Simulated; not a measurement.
Results of a calculation; reference values are marked as such.
Cs, 55 electrons, occupied as [Kr] 4d10 5s2 5p5 6s1 5d1 (not the ground configuration).

Code: a radial shooting solver on a logarithmic mesh with Libxc functionals. Model: Dirac Kohn-Sham, LDA (Slater exchange, Perdew-Wang correlation), spin-unpolarised, spherical densities, finite nucleus; open shells are shared between the two j in proportion to 2j + 1; Fermi nuclear charge, rms radius 4.8041 fm.

Energy parts (eV):
part                      energy
total                 -211796.07
kinetic                225470.97
electron-nucleus      -514980.66
Hartree                 82783.68
exchange-correlation    -5070.06

Orbitals (lengths in bohr, moments of r in powers of bohr; r(90%) holds 90 % of the orbital's charge):
orbital     occ.  eigenvalue (eV)  r(90%)      <r>      <r^4>   <1/r>  small-component weight
1s1/2          2        -35734.00  0.0470  0.02613  2.252e-06   59.34                4.11e-02
2s1/2          2        -5607.577   0.173   0.1118  0.0003779   13.91                8.85e-03
2p1/2          2        -5278.518   0.154  0.09407  0.0002395   13.90                8.89e-03
2p3/2          4        -4926.713   0.162  0.09996  0.0002917   12.73                8.41e-03
3s1/2          2        -1168.347   0.440   0.2992    0.01594   4.981                2.65e-03
3p1/2          2        -1030.552   0.435   0.2890    0.01502   4.897                2.60e-03
3p3/2          4        -963.1648   0.451   0.3008    0.01747   4.607                2.47e-03
3d3/2          4        -719.9935   0.426   0.2715    0.01384   4.468                2.35e-03
3d5/2          6        -705.6701   0.431   0.2752    0.01451   4.394                2.31e-03
4s1/2          2        -223.2038    1.00   0.6949     0.4363   2.038                7.92e-04
4p1/2          2        -173.7195    1.05   0.7206     0.5286   1.931                7.29e-04
4p3/2          4        -159.8467    1.09   0.7485     0.6151   1.836                6.86e-04
4d3/2          4         -79.2223    1.26   0.8304      1.075   1.601                5.43e-04
4d5/2          6         -76.9206    1.27   0.8409      1.130   1.577                5.32e-04
5s1/2          2         -29.7620    2.48    1.715      16.42  0.7716                1.61e-04
5p1/2    1.66667         -17.3466    2.90    1.971      30.84  0.6655                1.23e-04
5p3/2    3.33333         -15.5659    3.04    2.063      37.29  0.6319                1.12e-04
5d3/2        0.4          -1.4967    6.64    4.027      865.2  0.3324                3.15e-05
5d5/2        0.6          -1.4110    6.82    4.129      957.2  0.3242                2.99e-05
6s1/2          1          -2.8810    7.45    5.055       1311  0.2490                1.87e-05

The highest occupied level is 5d5/2 at -1.411 eV. The electron density at the nucleus is 2.95e+05 e/bohr^3.

Run on one thread of a shared host, so times are rough (Arm Neoverse N1): 0.2 s of CPU time, 0.2 s wall, 14 iterations on 2440 mesh points.
